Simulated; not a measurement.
**Strength of the K–H bond: KH → H + K**

Species: KH, singlet; H atom, doublet; K atom, doublet. 

Shapes, held fixed at every level: PBE0-D4/def2-TZVP. Programs: an electronic-structure code. The zero-point and thermal change to 298 K, harmonic and unscaled (PBE0-D4/def2-TZVP), is -2.2 kJ/mol.

Estimate ΔH(298 K) of this reaction.

The highest level, CCSD(T)/def2-TZVPP, gives ΔH(298 K) = +160.7 kJ/mol; the levels span +118.5 to +184.0. The column of differences is taken from that level and isn't an error. No measured value is set beside it here. Open shells run unrestricted unless RO is named. Correlated rows may include outer-core shells of K, which these sets cover unevenly. Core time is wall time times threads, on shared x86 and Arm servers, and rough.

```csv
level,kind,ΔH(298 K) (kJ/mol),less CCSD(T)/def2-TZVPP,core time (sum over the molecules)
B3LYP-D4/def2-TZVPP,global hybrid,+178.7,+18.0,4.7 s
PBE0-D4/def2-TZVPP,global hybrid,+160.3,-0.4,1.4 s
wB97M-V/def2-TZVPP,range-separated hybrid,+184.0,+23.3,5.2 s
MP2/def2-SVP,perturbation theory,+118.5,-42.2,–
CCSD(T)/def2-SVP,coupled cluster or CI,+138.9,-21.8,1.1 s
CCSD/def2-TZVPP,coupled cluster or CI,+159.8,-0.9,–
CCSD(T)/def2-TZVPP,coupled cluster or CI,+160.7,0.0,2.9 s
```

Cost: 16 timed runs behind this (inputs of 2 to 11 atoms) needed 0.45 s to 7 min of wall time each (median 2.5 s), on 2 to 4 threads of AMD EPYC 7R13 or Intel Xeon Platinum 8488C (where recorded). Some hosts were shared, and the program was a development build.
